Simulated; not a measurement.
## Reading a saddle point

A first-order saddle point of Si₂H₆Cl₃OF, closed shell, PBE0-D4/def2-TZVP, with one imaginary mode of 699i cm⁻¹:

```
atom    x (Å)    y (Å)    z (Å)
 Si1  -0.2596   0.5316  -1.1163
 Si2  -0.8148  -1.3096   0.5072
 Cl3  -0.5627   0.2076  -3.1237
 Cl4   0.4385   2.4906  -0.6578
 Cl5  -2.3173   1.0053  -0.6948
  H6   2.1136   0.1915   1.0233
  F7   1.2897  -0.0796  -1.1603
  H8   0.4399   0.0880   0.8958
  O9   1.3499   0.6207   1.4443
 H10  -1.8757  -1.0737   1.5096
 H11   0.2503  -2.1917   1.0773
 H12  -1.3331  -1.9895  -0.7092
 H13   1.2812   1.5087   1.0044
```

Program: an electronic-structure code. Basis: def2-TZVPP and def2-QZVPP. Cores are frozen in the correlated methods. Extrapolation: Hartree–Fock as exp(−7.88 √X), correlation as X^−2.97.

Problem. Which contacts change along the imaginary mode, and what lies on either side? (Judge from chemistry; the calculation decides.)

Solution. Computed: The step is Si₂H₃Cl₃ ([SiH3][Si]([Cl])([Cl])[Cl]) + H₂O + HF → SiCl₃F ([F][Si]([Cl])([Cl])[Cl]) + SiH₄ + H₂O, with the molecules in contact on both sides. Shortening one way: Si1–F7, Si2–H8, H6–O9; lengthening the same way: Si1–Si2, H6–F7, H8–O9.
```tsv
pair	one side (Å)	saddle (Å)	other side (Å)
Si1–F7	3.21	1.67	1.58
Si2–H8	5.27	1.92	1.49
H6–O9	1.58	0.97	0.96
Si1–Si2	2.34	2.52	4.58
H6–F7	0.96	2.35	2.72
H8–O9	0.96	1.19	3.25
```

Problem. Which side is lower, and how far does the saddle lie above each? (An estimate is asked for; the value comes from the calculation.)

Solution. The calculation gives: The side with Si1–F7, Si2–H8, H6–O9 short is lower by 22.25 kcal/mol; the saddle lies 65.49 kcal/mol above it and 43.24 kcal/mol above the other (CCSD(T) at an estimated basis limit (MP2 extrapolated from triple and quadruple zeta, plus CCSD(T) − MP2 in triple zeta); electronic energies).

No T1 diagnostic of these runs exceeds 0.012.

Labels in which every atom is bracketed show which atoms are joined, not bond orders.

For scale, one of the runs: CCSD(T)/def2-TZVPP, 356 basis functions, launched by `dft run in.yaml --threads 4 --pin off --events-out ev --progress --plain --max-ram 46080MiB --backend cuda --devices 0, --max-vram 37GiB`. The run took 12 s on 4 CPU threads of an AMD EPYC 7R13 and a share of one NVIDIA H100 (shared host), with 0.86 GiB of host memory at its peak.
